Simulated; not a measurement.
All-electron atom: I II in [Kr] 4d9 5s2 5p4 5d1 (not the ground configuration).

Method: Dirac Kohn-Sham, PBEsol, spin-unpolarised, spherical densities, point nucleus; open shells fill j = l - 1/2 first; computed with a radial shooting solver on a logarithmic mesh with Libxc functionals.

Energy parts (hartree):
total: -7113.49810
kinetic: 7540.17719
electron-nucleus: -17255.00893
Hartree: 2779.00012
exchange-correlation: -177.66649

Orbitals (lengths in bohr, moments of r in powers of bohr; <r^-3> diverges for s and p1/2):
orbital	occ.	eigenvalue (hartree)	<r^4>	<r>	<1/r>	<r^-3>
1s1/2	2	-1211.509	2.645e-06	0.02723	56.82	-
2s1/2	2	-187.8403	0.0004497	0.1168	13.26	-
2p1/2	2	-176.3113	0.0002871	0.09849	13.24	-
2p3/2	4	-165.3416	0.0003445	0.1042	12.21	5227
3s1/2	2	-38.55323	0.01936	0.3139	4.728	-
3p1/2	2	-33.78755	0.01845	0.3041	4.640	-
3p3/2	4	-31.72231	0.02124	0.3156	4.386	1006
3d3/2	4	-23.32250	0.01728	0.2864	4.241	161.0
3d5/2	6	-22.88788	0.01806	0.2901	4.176	148.9
4s1/2	2	-7.37493	0.5505	0.7363	1.912	-
4p1/2	2	-5.70308	0.6810	0.7673	1.805	-
4p3/2	4	-5.29279	0.7837	0.7947	1.723	200.2
4d3/2	4	-2.59191	1.473	0.8958	1.483	24.91
4d5/2	5	-2.52603	1.545	0.9064	1.462	22.84
5s1/2	2	-1.13038	21.59	1.839	0.7153	-
5p1/2	2	-0.72657	40.29	2.119	0.6146	-
5p3/2	2	-0.67590	47.21	2.204	0.5876	24.56
5d3/2	1	-0.20184	422.0	3.613	0.3559	1.312
5d5/2	0	-0.19843	444.6	3.662	0.3509	1.196

The highest occupied level is 5d3/2 at -5.492 eV. Summed over all electrons, <r^2> = 60.15 bohr^2, which gives a Langevin (diamagnetic) susceptibility term of -47.6 x 10^-6 cm^3/mol.

Run time: the run behind this took 0.12 s on one thread (processor not recorded).
